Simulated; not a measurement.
Results of a calculation; reference values are marked as such.
Correlation energies from several functionals, in hartree. Species: P [Ne] 3s2 3p3; N [He] 2s2 2p3. Code: a radial shooting solver on a logarithmic mesh with Libxc functionals. Model: non-relativistic Kohn-Sham, PBE, spin-polarised, spherical densities, point nucleus. Every spin shell is full or empty, so the densities are truly spherical. Functionals are evaluated on that one density, not self-consistently.

functional         P         N
PW92         -1.1127  -0.42616
VWN5         -1.1184  -0.42858
PZ           -1.1079  -0.42060
PBE         -0.52490  -0.17861
PBEsol      -0.61603  -0.21466
P86         -0.59554  -0.19573
PW91        -0.57626  -0.19689
AM05         -1.0070  -0.37988
OP (B88)    -0.54324  -0.19313
revTPSS     -0.54490  -0.19172
SCAN        -0.52345  -0.18043

Cost: of two timed runs behind this, the shorter needed 0.16 s of wall time and the longer 0.2 s, on one thread (processor not recorded).
